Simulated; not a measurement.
Reactions of C$_{2}$H$_{5}$ClSi, SMILES `CC[Si]Cl`.

Calculated with an electronic-structure code (gas phase, PBE0-D4/def2-TZVP geometries, no zero-point term in ΔE). CCSD(T)/CBS is the MP2 limit (def2-TZVPP, def2-QZVPP) plus CCSD(T) − MP2 in def2-TZVPP, frozen cores. This one scheme is used for every species. Elements past krypton have def2 core potentials. For Br, Hf, In, Mg, Se outer-core shells are correlated without core-valence functions, which leaves a few kJ/mol of doubt a bond. Scalar relativity is left out up to krypton. One conformer a species, not always the lowest. Close contacts that the SMILES don't draw, and that count in the energies: H···Hf 2.67 Å in `CC[Se][Hf]([Cl])([Cl])[Cl]`.

| reaction | CCSD(T)/CBS(def2) (kcal/mol) |
| --- | --- |
| `CC[Si]Cl` + HBr → `Cl[Si]Br` + `CC` | -34.3 |
| `CC[Si]Cl` + H–F → `F[Si]Cl` + `CC` | ? |
| `CC[Si]Cl` + `C=CCC` → `CC[SiH]` + `C=CC(C)Cl` | 46.4 |
| `CC[Si]Cl` + `[NH2][Mg][OH]` → `N[Si]Cl` + `C[CH2][Mg][OH]` | -11.0 |
| `CC[Si]Cl` + `NBO` → `CB(N)O` + `C[Si]Cl` | -12.9 |
| `CC[Si]Cl` + `O[SiH3]` → `CC[Si]O[SiH3]` + HCl | ? |
| `CC[Si]Cl` + `C[N](C)[InH][OH]` → `CN(C)[Si]Cl` + `C[CH2][InH][OH]` | ? |
| `CC[Si]Cl` + `[AlH2][Br]` → `C[CH2][AlH][Br]` + `[SiH]Cl` | 2.3 |
| `CC[Si]Cl` + `CC(Br)Br` → `Cl[Si]Br` + `CCC(C)Br` | -42.7 |
| `CC[Si]Cl` + `[Cl][Hf]([Cl])([Cl])[SeH]` → `CC[Se][Hf]([Cl])([Cl])[Cl]` + `[SiH]Cl` | 9.4 |

(1) Fill in the missing values. (An estimate is asked.)

Largest T1 diagnostic: 0.016, for `C[N](C)[InH][OH]`.

Results:

(1) Computed: `CC[Si]Cl` + H–F → `F[Si]Cl` + `CC`: -44.1 kcal/mol; `CC[Si]Cl` + `O[SiH3]` → `CC[Si]O[SiH3]` + HCl: -2.2 kcal/mol; `CC[Si]Cl` + `C[N](C)[InH][OH]` → `CN(C)[Si]Cl` + `C[CH2][InH][OH]`: -23.5 kcal/mol.

Wall times of runs on species here (2 to 14 atoms): PBE0-D4/def2-TZVPP single point (28 runs), 0.15 to 5.5 s each on 2 to 4 threads, plus one NVIDIA H100 GPU for 3 of the runs; PBE0-D4/def2-TZVP vibrational analysis (28 runs), 1.2 s to 3.7 min each on 2 to 4 threads, plus one NVIDIA H100 GPU for 3 of the runs. They ran on various AMD EPYC, Arm Neoverse and Intel Xeon processors (where recorded). Some hosts and some GPUs were shared, so the times are rough. The program was a development build.
